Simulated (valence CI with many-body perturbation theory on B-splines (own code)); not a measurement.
E1 line list for Mc³⁴⁺

Method: relativistic CI+MBPT: three valence electrons over a frozen Dirac-Fock core [Xe] 4f14 5d10, a basis of 8 s, 8 p, 9 d, 9 f, 6 g, 3 h, 2 i functions for each j, with the one-electron correlation potential Σ1, the two-electron term Σ2, the three-electron term Σ3, Breit, model QED; selected CI, second order for the rest, scaled by the run's own slope (own B-spline code, finite nucleus).

No measured spectrum was set against this ion. As an estimate, large intervals hold to a few tenths of a per cent, small ones and those within an open d or f shell to about a per cent. The start configuration was taken from a lighter ion of the sequence.

Lines 101 to 150 of 183 in falling wavelength, among levels below 403910 cm⁻¹, chosen from the strongest by gf and those to the six lowest levels. Wavelengths and rates use the calculated energies. Electric multipoles are in the length gauge, E1 and E2 with the static RPA response of the core. Weak lines are less certain than strong ones. Lines between different terms over intervals too small for the method are left out, as are lines whose strength nearly cancels. Where a level lies close to another of its J and parity, the split of strength between their lines is uncertain. The highest levels of a list are the least certain.

Levels are named by their leading jj configuration (3d3/2^4 stands for four electrons in 3d with j = 3/2), which in mixed levels can hold well under half, so a name can repeat and another be missing. Letters in brackets count levels of one name in rising energy.

| λ vac (Å) | Upper | Lower | A (s⁻¹) | S (a.u.) |
| --- | --- | --- | --- | --- |
| 532.9 | (5f5/2 5f7/2 6s) J=3/2 [a] | (5f5/2^2 5f7/2) J=3/2 [b] | 1.82e+05 | 5.43e-05 |
| 532.8 | (5f5/2 5f7/2 6s) J=5/2 [b] | (5f5/2^2 5f7/2) J=3/2 [b] | 2.15e+05 | 9.63e-05 |
| 532.4 | (5f5/2 5f7/2 6s) J=3/2 [a] | (5f5/2^2 5f7/2) J=1/2 | 3.32e+04 | 9.89e-06 |
| 531.5 | (5f5/2 5f7/2 6s) J=5/2 [a] | (5f5/2^2 5f7/2) J=7/2 [a] | 4.84e+05 | 2.15e-04 |
| 531.0 | (5f5/2 5f7/2 6s) J=9/2 [a] | (5f5/2^2 5f7/2) J=9/2 [a] | 3.05e+01 | 2.25e-08 |
| 530.8 | (5f5/2 5f7/2 6s) J=3/2 [a] | (5f5/2^2 5f7/2) J=5/2 [b] | 4.61e+05 | 1.36e-04 |
| 530.7 | (5f5/2 5f7/2 6s) J=5/2 [b] | (5f5/2^2 5f7/2) J=5/2 [b] | 2.73e+05 | 1.21e-04 |
| 529.1 | (5f5/2^2 6s) J=5/2 | (5f5/2^3) J=3/2 | 1.07e+06 | 4.68e-04 |
| 526.2 | (5f5/2 5f7/2 6s) J=11/2 [b] | (5f5/2^2 5f7/2) J=11/2 [b] | 6.22e+05 | 5.37e-04 |
| 526.1 | (5f5/2 5f7/2 6s) J=5/2 [a] | (5f5/2^2 5f7/2) J=3/2 [a] | 7.56e+04 | 3.26e-05 |
| 524.3 | (5f5/2 5f7/2 6s) J=5/2 [a] | (5f5/2^2 5f7/2) J=5/2 [a] | 7.78e+04 | 3.32e-05 |
| 522.6 | (5f5/2^2 6s) J=7/2 | (5f5/2^3) J=9/2 | 3.35e+04 | 1.89e-05 |
| 522.2 | (5f5/2 5f7/2 6s) J=7/2 [a] | (5f5/2^2 5f7/2) J=9/2 [a] | 6.05e+04 | 3.40e-05 |
| 518.4 | (5f5/2 5f7/2 6s) J=7/2 [b] | (5f5/2^2 5f7/2) J=7/2 [a] | 6.97e+04 | 3.83e-05 |
| 518.1 | (5f7/2^2 6s) J=9/2 | (5f5/2 5f7/2^2) J=9/2 [a] | 2.62e+05 | 1.80e-04 |
| 517.9 | (5f5/2 5f7/2 6s) J=13/2 | (5f5/2^2 5f7/2) J=15/2 | 5.50e+04 | 5.29e-05 |
| 511.6 | (5f5/2 5f7/2 6s) J=7/2 [b] | (5f5/2^2 5f7/2) J=5/2 [a] | 1.19e+05 | 6.32e-05 |
| 510.9 | (5f7/2^2 6s) J=9/2 | (5f5/2^2 5f7/2) J=7/2 [c] | 1.97e+04 | 1.29e-05 |
| 503.6 | (5f7/2^2 6s) J=11/2 | (5f5/2 5f7/2^2) J=11/2 [a] | 2.89e+05 | 2.19e-04 |
| 499.8 | (5f5/2 5f7/2 6s) J=9/2 [b] | (5f5/2^2 5f7/2) J=9/2 [a] | 1.64e+05 | 1.01e-04 |
| 498.1 | (5f5/2 5f7/2 6s) J=3/2 [b] | (5f5/2^2 5f7/2) J=3/2 [b] | 2.69e+05 | 6.57e-05 |
| 496.7 | (5f5/2 5f7/2 6s) J=11/2 [a] | (5f5/2^2 5f7/2) J=11/2 [a] | 6.09e+04 | 4.42e-05 |
| 496.3 | (5f5/2 5f7/2 6s) J=3/2 [b] | (5f5/2^2 5f7/2) J=5/2 [b] | 3.95e+05 | 9.53e-05 |
| 495.7 | (5f5/2^2 6s) J=9/2 | (5f5/2^3) J=9/2 | 1.40e+05 | 8.39e-05 |
| 490.3 | (5f5/2 5f7/2 6s) J=9/2 [a] | (5f5/2^2 5f7/2) J=11/2 [a] | 9.16e+04 | 5.33e-05 |
| 488.4 | (5f7/2^2 6s) J=7/2 | (5f5/2 5f7/2^2) J=9/2 [a] | 4.43e+05 | 2.04e-04 |
| 486.8 | (5f5/2 5f7/2 6s) J=7/2 [b] | (5f5/2^2 5f7/2) J=9/2 [a] | 3.89e+05 | 1.77e-04 |
| 485.8 | (5f7/2^2 6s) J=13/2 | (5f5/2 5f7/2^2) J=13/2 [a] | 1.29e+05 | 1.02e-04 |
| 481.8 | (5f5/2 5f7/2 6s) J=13/2 | (5f5/2^2 5f7/2) J=13/2 | 1.59e+05 | 1.23e-04 |
| 478.6 | (5f5/2 5f7/2 6s) J=5/2 [b] | (5f5/2^2 5f7/2) J=7/2 [a] | 2.08e+05 | 6.76e-05 |
| 475.4 | (5f5/2 5f7/2 6s) J=1/2 | (5f5/2^2 5f7/2) J=3/2 [b] | 1.83e+06 | 1.94e-04 |
| 475.1 | (5f5/2 5f7/2 6s) J=1/2 | (5f5/2^2 5f7/2) J=1/2 | 3.67e+05 | 3.89e-05 |
| 474.2 | (5f5/2 5f7/2 6s) J=5/2 [b] | (5f5/2^2 5f7/2) J=3/2 [a] | 7.41e+05 | 2.34e-04 |
| 472.9 | (5f5/2 5f7/2 6s) J=3/2 [a] | (5f5/2^2 5f7/2) J=5/2 [a] | 1.58e+04 | 3.30e-06 |
| 472.8 | (5f5/2 5f7/2 6s) J=5/2 [b] | (5f5/2^2 5f7/2) J=5/2 [a] | 2.06e+04 | 6.45e-06 |
| 465.1 | (5f5/2 5f7/2 6s) J=11/2 [b] | (5f5/2^2 5f7/2) J=13/2 | 3.26e+05 | 1.94e-04 |
| 463.7 | (5f5/2 5f7/2 6s) J=9/2 [b] | (5f5/2^2 5f7/2) J=11/2 [a] | 4.72e+03 | 2.32e-06 |
| 456.7 | (5f7/2^2 6s) J=11/2 | (5f5/2 5f7/2^2) J=13/2 [a] | 3.92e+05 | 2.21e-04 |
| 446.6 | (5f5/2 5f7/2 6s) J=3/2 [b] | (5f5/2^2 5f7/2) J=3/2 [a] | 1.38e+06 | 2.43e-04 |
| 445.3 | (5f5/2 5f7/2 6s) J=3/2 [b] | (5f5/2^2 5f7/2) J=5/2 [a] | 5.91e+04 | 1.03e-05 |
| 442.2 | (5f5/2 5f7/2 6s) J=11/2 [b] | (5f5/2^2 5f7/2) J=9/2 [a] | 1.89e+04 | 9.66e-06 |
| 428.5 | (5f5/2^2 6s) J=1/2 | (5f5/2^3) J=3/2 | 1.11e+05 | 8.60e-06 |
| 428.3 | (5f5/2 5f7/2 6s) J=1/2 | (5f5/2^2 5f7/2) J=3/2 [a] | 7.80e+05 | 6.05e-05 |
| 426.8 | (5f5/2 5f7/2 6s) J=13/2 | (5f5/2^2 5f7/2) J=11/2 [a] | 3.08e+04 | 1.65e-05 |
| 421.8 | (5f7/2^2 6s) J=9/2 | (5f5/2^2 5f7/2) J=9/2 [b] | 2.38e+04 | 8.81e-06 |
| 420.6 | (5f5/2 5f7/2 6s) J=7/2 [a] | (5f5/2^3) J=5/2 | 6.01e+02 | 1.77e-07 |
| 413.6 | (5f5/2 5f7/2 6s) J=11/2 [b] | (5f5/2^2 5f7/2) J=11/2 [a] | 3.50e+04 | 1.47e-05 |
| 407.7 | (5f7/2^2 6s) J=13/2 | (5f5/2^2 5f7/2) J=11/2 [b] | 2.39e+05 | 1.12e-04 |
| 404.9 | (5f5/2 5f7/2 6s) J=5/2 [a] | (5f5/2^3) J=5/2 | 1.68e+04 | 3.29e-06 |
| 403.0 | (5f7/2^2 6s) J=11/2 | (5f5/2^2 5f7/2) J=9/2 [b] | 1.48e+05 | 5.74e-05 |

Run time: the run behind this took 2.9 min of wall time on one thread of Intel Xeon at 2.3 GHz. The host was shared with other jobs.
